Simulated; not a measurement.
# CBrF3 (bromofluoroform): from total energies to a heat of formation

CBrF3: 5 atoms, total charge 0, spin state singlet. SMILES: `FC(F)(F)Br`. The shape is that of a PBE0-D4/def2-TZVP optimisation.

Total energies at B3LYP/def2-SVP; the atoms run unrestricted:

```tsv
species	state	energy (Eh)
CBrF3	singlet	-2911.237804
F	doublet	-99.640474
C	triplet	-37.814061
Br	doublet	-2573.826536
```

Harmonic wavenumbers at PBE0-D4/def2-TZVP, in cm⁻¹: 304, 304, 352, 553, 553, 772, 1095, 1237, 1237.

Measured heats of formation of the gaseous atoms at 298.15 K, in kJ/mol: F 79.4, C 716.9, Br 111.9. Spin-orbit lowering of the atoms at 298 K (mean of the ground term's levels less their thermal mean, from spectra), in kJ/mol: F 1.29, C 0.02, Br 14.69. Take 1 Eh = 2625.50 kJ/mol, 1 cm⁻¹ = 0.0119627 kJ/mol, RT = 2.479 kJ/mol.

Problem. Work out the heat of formation of the gas at 298 K.

Solution. 
1. Electronic atomisation energy: 3 × (-99.640474) + (-37.814061) + (-2573.826536) − (-2911.237804) = 0.675785 Eh = 1774.3 kJ/mol.
2. Zero-point energy: half the sum of the wavenumbers, 3203.5 cm⁻¹ = 38.3 kJ/mol.
3. Thermal vibrational enthalpy, Σ hcν̃/(exp(hcν̃/kT) − 1): 4.5 kJ/mol. Translation, rotation and pV of a non-linear molecule: 4 RT = 9.9 kJ/mol.
4. The 5 free atoms carry 5/2 RT each: 31.0 kJ/mol.
5. Spin-orbit coupling lowers the free atoms by 3 × 1.29 + 0.02 + 14.69 = 18.6 kJ/mol.
6. Atomisation enthalpy at 298 K: 1774.3 − 18.6 − 38.3 − 4.5 − 9.9 + 31.0 = 1734.0 kJ/mol.
7. Sum of the atoms' heats of formation: 1067.0 kJ/mol. Heat of formation: 1067.0 − 1734.0 = -667.0 kJ/mol.

The tabulated value is -652.2 kJ/mol (Active Thermochemical Tables), so this level is off by -14.8 kJ/mol, or 0.9 % of the atomisation enthalpy that the table implies (1719.0 kJ/mol). Relativity is left out. Anharmonicity and any spin-orbit splitting of the molecule are left out.

Timing: 5 timed runs behind this needed 0.26 to 26 s of wall time each (median 1.2 s), on 1 to 4 threads of Arm Neoverse V2. Among them: PBE0-D4/def2-TZVP vibrational analysis, 26 s on 4 threads. Launch command of the longest: `dft run in.yaml --threads 4 --pin off --events-out ev --progress --plain --max-ram 10444MiB`. The hosts were shared with other jobs. The program was a development build.
